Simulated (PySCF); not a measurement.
Compound: 4-formylbenzonitrile, C8H5NO.
Geometry (PBE0-D3(BJ)/def2-TZVP, Å), atoms numbered from 1 in this order:
```
atom  x, y, z in Å
N1     4.1058    0.0576    0.6493
C2     2.9686    0.0424    0.4694
C3     1.5592    0.0225    0.2464
C4     0.8687    1.2262    0.0725
C5    -0.4927    1.2041   -0.1427
C6    -1.1731   -0.0111   -0.1862
C7    -2.6328   -0.0442   -0.4165
O8    -3.3163    0.9317   -0.5776
C9    -0.4813   -1.2045   -0.0127
C10    0.8840   -1.1966    0.2039
H11    1.4120    2.1619    0.1088
H12   -1.0552    2.1197   -0.2810
H13   -3.0753   -1.0625   -0.4330
H14   -1.0202   -2.1456   -0.0482
H15    1.4336   -2.1191    0.3405
```

Mayer bond orders were computed from the PBE0/pcSseg-2 density (PySCF). One conformer (not necessarily the lowest) at the PBE0-D3(BJ)/def2-TZVP geometry, without solvent, vibrations or thermal averaging.

Task: The orders 0.93, 1.03, 1.34, 1.46, 1.94, 2.93 belong to the bonds N1–C2, C2–C3, C3–C4, C4–C5, C6–C7, C7–O8, in another order. Match them.

Result: C2–C3 0.93; C6–C7 1.03; C3–C4 1.34; C4–C5 1.46; C7–O8 1.94; N1–C2 2.93.

Task: Set the orders of all bonds between heavy atoms beside their lengths and the difference of the ESP-fitted charges at their ends.

Result: 
```csv
bond,Mayer order,length (Å),q(first) − q(second) (e)
N1–C2,2.934,1.151,-0.761
C7–O8,1.938,1.202,+0.782
C4–C5,1.460,1.378,-0.062
C9–C10,1.448,1.382,-0.186
C10–C3,1.373,1.394,-0.139
C5–C6,1.353,1.393,-0.237
C3–C4,1.340,1.399,+0.221
C6–C9,1.325,1.390,+0.403
C6–C7,1.030,1.478,-0.232
C2–C3,0.934,1.427,+0.284
```

For a closed shell the Mayer order of atoms A and B is Σ (PS)μν (PS)νμ over the basis functions μ on A and ν on B, with P the density and S the overlap matrix.

Timing: the PBE0/pcSseg-2 NMR shielding run behind this (15 atoms in its input) took 3.5 min (wall time) on 2 threads of Intel Xeon at 2.5 GHz, with a peak memory of 2.8 GiB. The host was shared with other jobs.
